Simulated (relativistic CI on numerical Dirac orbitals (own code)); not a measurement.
# Calculated levels, Cf²⁶⁺

Calculated at this level of theory: Dirac-Coulomb-Breit CI, separate exchange-only KLI orbitals for each configuration, model QED, unscaled Slater integrals (own radial code, finite nucleus).

Configuration list (outside the closed core [Kr] 4d10 4f14): 5s2.5p6.5d4, 5s2.5p6.5d3.5f, 5s2.5p5.5d5, 5s2.5p6.5d3.6s, 5s2.5p6.5d3.5g, 5s.5p6.5d5, 5s2.5p6.5d3.6p, 5s2.5p6.5d2.5f.6s, 5s.5p6.5d4.5f, 5s2.5p6.5d2.6s.6p, 5s2.5p6.5d3.6d, 5s2.5p6.5d2.6s2, 5s2.5p6.5d.5f.6s2, 5s2.5p6.5d.5g.6s2, 5s2.5p6.5d.6s2.6p, 5p6.5d6, 5p5.5d7. Double excitations out of closed p, d and f shells are left out; levels of such configurations are missing from the list, as are those of other unlisted configurations, and high levels can miss mixing partners.

The lowest level is 5s2.5p6.5d4 3P_0, with 59 % of that term; Hund's rules for 5s2.5p6.5d4 give 5D with J = 0, of which the calculation keeps J, while another term leads.

```csv
No.,Configuration,Term,J,E (eV),%,Landé g,jj configuration (%)
1,5s2.5p6.5d4,3P,0,0.000,59,,5d3/2^4 (98)
2,5s2.5p6.5d4,5D,1,13.742,59,1.498,5d3/2^3 5d5/2 (99)
3,5s2.5p6.5d4,3F,4,17.262,28,1.072,5d3/2^3 5d5/2 (98)
4,5s2.5p6.5d4,5D,2,17.633,37,1.222,5d3/2^3 5d5/2 (93)
5,5s2.5p6.5d4,3F,3,18.562,30,1.133,5d3/2^3 5d5/2 (95)
6,5s2.5p6.5d4,5D,0,29.898,66,,5d3/2^2 5d5/2^2 (98)
7,5s2.5p6.5d4,5D,2,30.168,50,1.267,5d3/2^2 5d5/2^2 (94)
8,5s2.5p6.5d4,3H,4,30.907,40,1.151,5d3/2^2 5d5/2^2 (98)
9,5s2.5p6.5d4,5D,3,31.201,49,1.175,5d3/2^2 5d5/2^2 (94)
10,5s2.5p6.5d4,3H,5,32.571,67,1.086,5d3/2^2 5d5/2^2 (100)
11,5s2.5p6.5d4,3P,1,33.420,41,1.088,5d3/2^2 5d5/2^2 (96)
12,5s2.5p6.5d4,1I,6,33.586,52,1.077,5d3/2^2 5d5/2^2 (99)
13,5s2.5p6.5d4,3F,3,34.480,45,1.078,5d3/2^2 5d5/2^2 (97)
14,5s2.5p6.5d4,3G,4,34.779,55,1.035,5d3/2^2 5d5/2^2 (98)
15,5s2.5p6.5d4,3F,2,35.019,33,1.084,5d3/2^2 5d5/2^2 (97)
16,5s2.5p6.5d4,3F,2,38.368,50,0.987,5d3/2^2 5d5/2^2 (97)
17,5s2.5p6.5d4,3F,4,39.611,65,1.194,5d3/2^2 5d5/2^2 (96)
18,5s2.5p6.5d4,1D,2,42.681,40,1.133,5d3/2^2 5d5/2^2 (94)
19,5s2.5p6.5d4,3P,0,46.558,59,,5d3/2^2 5d5/2^2 (80)
20,5s2.5p6.5d4,5D,4,47.273,36,1.164,5d3/2 5d5/2^3 (95)
21,5s2.5p6.5d4,3F,3,47.482,43,1.198,5d3/2 5d5/2^3 (97)
22,5s2.5p6.5d4,3D,1,48.748,51,0.988,5d3/2 5d5/2^3 (97)
23,5s2.5p6.5d4,3G,5,49.302,67,1.143,5d3/2 5d5/2^3 (100)
24,5s2.5p6.5d4,3H,6,49.673,52,1.085,5d3/2 5d5/2^3 (99)
25,5s2.5p6.5d4,3F,2,51.242,47,1.065,5d3/2 5d5/2^3 (95)
26,5s2.5p6.5d4,3D,3,51.834,36,1.091,5d3/2 5d5/2^3 (98)
27,5s2.5p6.5d4,1S,0,53.885,77,,5d3/2 5d5/2^3 (76)
28,5s2.5p6.5d4,3P,1,55.447,89,1.418,5d3/2 5d5/2^3 (98)
29,5s2.5p6.5d4,3F,3,55.566,65,1.062,5d3/2 5d5/2^3 (100)
30,5s2.5p6.5d4,1G,4,56.025,66,1.051,5d3/2 5d5/2^3 (97)
31,5s2.5p6.5d4,1D,2,56.818,62,1.121,5d3/2 5d5/2^3 (89)
32,5s2.5p6.5d4,3F,4,66.114,47,1.167,5d5/2^4 (98)
33,5s2.5p6.5d4,1D,2,68.672,35,1.103,5d5/2^4 (94)
34,5s2.5p6.5d4,3P,0,75.374,51,,5d5/2^4 (92)
35,5p5.5d5(4P),5D°,4,131.472,33,1.387,5p3/2^3 5d5/2 (87)
36,5p5.5d5(2D),3P°,2,133.762,24,1.291,5p3/2^3 5d5/2 (94)
37,5p5.5d5(2D),3D°,3,136.785,28,1.349,5p3/2^3 5d5/2 (89)
38,5p5.5d5(2F),3D°,1,140.770,32,0.770,5p3/2^3 5d5/2 (70)
39,5p5.5d5(6S),7P°,4,144.118,41,1.384,5p3/2^3 5d3/2^3 5d5/2^2 (80)
40,5s2.5p5.5d5,5P°,3,146.542,22,1.345,5p3/2^3 5d3/2^3 5d5/2^2 (90)
41,5p5.5d5(4D),5F°,5,147.031,35,1.272,5p3/2^3 5d3/2^3 5d5/2^2 (95)
42,5p5.5d5(4D),5P°,2,147.410,20,1.189,5p3/2^3 5d3/2^3 5d5/2^2 (93)
43,5p5.5d5(4G),5G°,6,147.561,38,1.209,5p3/2^3 5d3/2^3 5d5/2^2 (94)
44,5p5.5d5(4D),5P°,1,147.896,41,1.693,5p3/2^3 5d3/2^3 5d5/2^2 (93)
45,5p5.5d5(4P),5D°,3,148.230,29,1.290,5p3/2^3 5d3/2^3 5d5/2^2 (91)
46,5p5.5d5(2F),3F°,4,148.768,40,1.156,5p3/2^3 5d3/2^3 5d5/2^2 (92)
47,5p5.5d5(2S),3P°,2,149.485,25,1.389,5p3/2^3 5d3/2^3 5d5/2^2 (86)
48,5p5.5d5(2H),3I°,7,149.707,42,1.177,5p3/2^3 5d3/2^3 5d5/2^2 (95)
49,5p5.5d5(2D),3F°,4,150.437,23,1.175,5p3/2^3 5d3/2^3 5d5/2^2 (89)
50,5p5.5d5(2F),3G°,5,151.384,31,1.108,5p3/2^3 5d3/2^3 5d5/2^2 (86)
51,5p5.5d5(2F),3F°,3,151.466,32,1.203,5p3/2^3 5d3/2^3 5d5/2^2 (85)
52,5p5.5d5(2F),3F°,4,152.736,24,1.183,5p3/2^3 5d3/2^3 5d5/2^2 (95)
53,5p5.5d5(2G),3G°,5,152.862,32,1.160,5p3/2^3 5d3/2^3 5d5/2^2 (92)
54,5p5.5d5(4G),3H°,6,152.943,44,1.156,5p3/2^3 5d3/2^3 5d5/2^2 (96)
55,5s2.5p5.5d5,3D°,2,153.468,25,1.228,5p3/2^3 5d3/2^3 5d5/2^2 (88)
56,5p5.5d5(2F),3D°,1,153.883,40,0.825,5p3/2^3 5d3/2^3 5d5/2^2 (87)
57,5p5.5d5(2G),3F°,2,154.550,28,1.041,5p3/2^3 5d3/2^3 5d5/2^2 (80)
58,5p5.5d5(4F),5D°,0,154.566,47,,5p3/2^3 5d3/2^3 5d5/2^2 (75)
59,5p5.5d5(4G),5F°,3,155.935,21,1.094,5p3/2^3 5d3/2^3 5d5/2^2 (70)
60,5p5.5d5(2D),3D°,2,156.007,22,1.079,5p3/2^3 5d3/2^3 5d5/2^2 (68)
61,5p5.5d5(4G),5F°,1,156.222,23,1.007,5p3/2^3 5d3/2^3 5d5/2^2 (68)
62,5d3(2D).5f,3H°,4,156.252,23,0.943,5d3/2^3 5f5/2 (54)
63,5s2.5p5.5d5,3G°,3,158.092,12,1.130,5p3/2^3 5d3/2^3 5d5/2^2 (61)
64,5p5.5d5(2F),3G°,5,158.290,34,1.109,5p3/2^3 5d3/2^3 5d5/2^2 (84)
65,5p5.5d5(2D),3D°,2,158.332,21,1.169,5p3/2^3 5d3/2^3 5d5/2^2 (59)
66,5p5.5d5(2H),3G°,4,158.595,22,1.155,5p3/2^3 5d3/2^3 5d5/2^2 (67)
67,5p5.5d5(2D),3F°,4,159.923,27,1.307,5p3/2^3 5d3/2^2 5d5/2^3 (68)
68,5p5.5d5(2D),3P°,1,160.009,32,1.046,5p3/2^3 5d3/2^3 5d5/2^2 (81)
69,5p5.5d5(2D),3P°,0,160.565,69,,5p3/2^3 5d3/2^3 5d5/2^2 (78)
70,5p5.5d5(2F),3D°,2,160.936,14,1.039,5p3/2^3 5d3/2^3 5d5/2^2 (49)
```

Energies count from the lowest computed level; ° marks odd parity. Percentages are summed over parent terms; the parents shown are those of the largest component, closed shells are left out there. Filled j subshells are mostly left out of the jj labels.

The mean weight of the leading LS term, summed over parents, in these 70 levels is 41 %, and that of the leading jj configuration (from the same eigenvectors) 88 %, so jj coupling describes them better and the LS labels are nominal.

At this charge energies of transitions that change n are usually good to better than 1 %, and those within a shell (Δn = 0) to a few per cent. Terms inside the open d or f shell come out 10 to 20 % too wide with unscaled integrals.

LS names give the leading component of a level, which can be under half, so a name can repeat, a term be missing and a line seem to break the LS rules.

Run time: the run behind this took 2 s of wall time on one thread of Intel Xeon 6975P-C (Granite Rapids). The host was shared with other jobs, which can slow a run.
